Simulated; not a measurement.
All-electron atom: Sr in [Kr] 5s2 (the NIST ground configuration).

Calculated with a radial shooting solver on a logarithmic mesh with Libxc functionals: scalar-relativistic Kohn-Sham, LDA (Slater exchange, Perdew-Wang correlation), spin-unpolarised, spherical densities, point nucleus.

Energy parts (hartree):
part                       energy
total                 -3175.81602
kinetic                3255.71171
electron-nucleus      -7652.19308
Hartree                1321.86082
exchange-correlation   -101.19547

Orbitals (lengths in bohr, moments of r in powers of bohr; <r^-3> diverges for s and p1/2; r(max) is where P^2 peaks; r(90%) holds 90 % of the orbital's charge):
orbital  occ.  eigenvalue (hartree)  <r^-3>   <1/r>   r(max)  r(90%)
1s          2             -584.7884       -   38.95  0.02557  0.0702
2s          2             -79.20012       -   8.691   0.1453   0.267
2p          6             -70.43475    1800   8.492   0.1161   0.245
3s          2             -12.22651       -   2.913   0.4364   0.732
3p          6              -9.39839   279.1   2.761   0.4309   0.759
3d         10              -4.71233   35.28   2.507   0.3756   0.809
4s          2              -1.50373       -  0.9943    1.187    1.99
4p          6              -0.84009   31.51  0.8497    1.324    2.36
4d          0              -0.05154  0.9562  0.4073    2.152    5.97
5s          2              -0.13382       -  0.2983    3.616    6.35
5p          0              -0.04846   1.812  0.2159    4.861    8.80

The highest occupied level is 5s at -3.641 eV. The density falls to 0.001 e/bohr^3 at r = 5.23 bohr.

Time and hardware: the run behind this needed 0.15 s of wall time on one thread (processor not recorded).
